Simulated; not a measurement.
All-electron atom: Po XII in [Xe] 4f14 5d4.5 5f0.5 (fractional occupations, a model configuration).

All-electron calculation, scalar-relativistic Kohn-Sham, PBE, spin-polarised, spherical densities, finite nucleus; open shells are filled with parallel spins first (spin-orbit coupling, left out, can overturn this in heavy ions); Fermi nuclear charge, rms radius 5.5628 fm. Program: a radial shooting solver on a logarithmic mesh with Libxc functionals.

Energy parts (hartree):
part                       energy
total                 -22148.7857
kinetic                25197.7035
electron-nucleus      -54907.9513
Hartree                 7957.4512
exchange-correlation    -395.9891

Orbitals (lengths in bohr, moments of r in powers of bohr; <r^-3> diverges for s and p1/2):
[
 {"orbital": "1s down", "occ.": "1", "eigenvalue (hartree)": "-3432.533", "<r^-3>": "-", "<r^2>": "0.0003356"},
 {"orbital": "1s up", "occ.": "1", "eigenvalue (hartree)": "-3432.533", "<r^-3>": "-", "<r^2>": "0.0003356"},
 {"orbital": "2s up", "occ.": "1", "eigenvalue (hartree)": "-625.3968", "<r^-3>": "-", "<r^2>": "0.005075"},
 {"orbital": "2s down", "occ.": "1", "eigenvalue (hartree)": "-625.3699", "<r^-3>": "-", "<r^2>": "0.005075"},
 {"orbital": "2p up", "occ.": "3", "eigenvalue (hartree)": "-534.7420", "<r^-3>": "32570", "<r^2>": "0.004358"},
 {"orbital": "2p down", "occ.": "3", "eigenvalue (hartree)": "-534.7196", "<r^-3>": "32570", "<r^2>": "0.004358"},
 {"orbital": "3s up", "occ.": "1", "eigenvalue (hartree)": "-157.0715", "<r^-3>": "-", "<r^2>": "0.03257"},
 {"orbital": "3s down", "occ.": "1", "eigenvalue (hartree)": "-157.0585", "<r^-3>": "-", "<r^2>": "0.03257"},
 {"orbital": "3p up", "occ.": "3", "eigenvalue (hartree)": "-131.2468", "<r^-3>": "7629", "<r^2>": "0.03394"},
 {"orbital": "3p down", "occ.": "3", "eigenvalue (hartree)": "-131.2326", "<r^-3>": "7629", "<r^2>": "0.03394"},
 {"orbital": "3d up", "occ.": "5", "eigenvalue (hartree)": "-105.6669", "<r^-3>": "912.0", "<r^2>": "0.02813"},
 {"orbital": "3d down", "occ.": "5", "eigenvalue (hartree)": "-105.6453", "<r^-3>": "911.9", "<r^2>": "0.02813"},
 {"orbital": "4s up", "occ.": "1", "eigenvalue (hartree)": "-41.83410", "<r^-3>": "-", "<r^2>": "0.1543"},
 {"orbital": "4s down", "occ.": "1", "eigenvalue (hartree)": "-41.80729", "<r^-3>": "-", "<r^2>": "0.1543"},
 {"orbital": "4p up", "occ.": "3", "eigenvalue (hartree)": "-33.36026", "<r^-3>": "1907", "<r^2>": "0.1771"},
 {"orbital": "4p down", "occ.": "3", "eigenvalue (hartree)": "-33.33522", "<r^-3>": "1906", "<r^2>": "0.1770"},
 {"orbital": "4d up", "occ.": "5", "eigenvalue (hartree)": "-23.78601", "<r^-3>": "203.3", "<r^2>": "0.1969"},
 {"orbital": "4d down", "occ.": "5", "eigenvalue (hartree)": "-23.75649", "<r^-3>": "203.3", "<r^2>": "0.1966"},
 {"orbital": "4f up", "occ.": "7", "eigenvalue (hartree)": "-13.27049", "<r^-3>": "42.54", "<r^2>": "0.2152"},
 {"orbital": "4f down", "occ.": "7", "eigenvalue (hartree)": "-13.23363", "<r^-3>": "42.68", "<r^2>": "0.2136"},
 {"orbital": "5s up", "occ.": "1", "eigenvalue (hartree)": "-13.00921", "<r^-3>": "-", "<r^2>": "0.6992"},
 {"orbital": "5s down", "occ.": "1", "eigenvalue (hartree)": "-12.84357", "<r^-3>": "-", "<r^2>": "0.6923"},
 {"orbital": "5p up", "occ.": "3", "eigenvalue (hartree)": "-10.48255", "<r^-3>": "414.2", "<r^2>": "0.8677"},
 {"orbital": "5p down", "occ.": "3", "eigenvalue (hartree)": "-10.28726", "<r^-3>": "422.3", "<r^2>": "0.8616"},
 {"orbital": "5d up", "occ.": "4.5", "eigenvalue (hartree)": "-7.52169", "<r^-3>": "37.11", "<r^2>": "1.183"},
 {"orbital": "5d down", "occ.": "0", "eigenvalue (hartree)": "-7.30945", "<r^-3>": "37.45", "<r^2>": "1.186"},
 {"orbital": "5f up", "occ.": "0.5", "eigenvalue (hartree)": "-4.68256", "<r^-3>": "5.400", "<r^2>": "2.030"},
 {"orbital": "5f down", "occ.": "0", "eigenvalue (hartree)": "-4.49378", "<r^-3>": "5.181", "<r^2>": "2.092"}
]

The highest occupied level is 5f up at -127.42 eV. The configuration is held as typed, so some empty levels lie below it. The electron density at the nucleus is 3.487e+06 e/bohr^3 (large components only). Spin moment in Bohr magnetons: 5.

Time and hardware: the calculation behind this took 0.3 s on one thread (processor not recorded).
